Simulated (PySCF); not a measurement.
ClF (SMILES FCl), singlet, at a GFN2-xTB geometry; HF/cc-pVDZ (PySCF).

This input is right and runs as meant.

Here is a job for PySCF.
```python
from pyscf import gto, scf

mol = gto.M(
    atom='''
F    -0.00000000   -0.00000000   -1.09952052
Cl    0.00000000    0.00000000    0.58209910
''',
    basis='cc-pvdz',
    verbose=4,
)

mf = scf.RHF(mol)
mf.kernel()
```

It converges to -558.84253 Eh.

Edit:
```diff
     atom='''
-F    -0.00000000   -0.00000000   -1.09952052
+Ff    -0.00000000   -0.00000000   -1.09952052
```

Problem. What does the program do after this edit?

Solution. The element symbol of atom 1 was typed as Ff. The program stops before any SCF cycle: `RuntimeError: Unsupported atom symbol FF`.

Edit:
```diff
 mf = scf.RHF(mol)
+mf.max_cycles = 200
+mf.conv_tol = 1e-2
 mf.kernel()
```

Problem. What happens when this is run?

Solution. mf.max_cycles is no attribute (max_cycle is), and conv_tol is loose. The run ends without an error, but with the wrong result: -558.84242 Eh against -558.84253 Eh for the correct input (0.069 kcal/mol).

Edit:
```diff
 mf = scf.RHF(mol)
-mf.kernel()
+mf.kernel
+print('E =', mf.e_tot)
```

Problem. What happens when this is run?

Solution. mf.kernel was named but not called. No SCF is run; the script ends without an error and prints an energy of 0.

Edit:
```diff
     basis='cc-pvdz',
+    max_memory=4,
 )
```

Problem. What does the program do after this edit?

Solution. max_memory was typed in GB, but PySCF reads MB. The program accepts it and gives the same energy as the correct input, -558.84253 Eh, so here the slip does no harm.
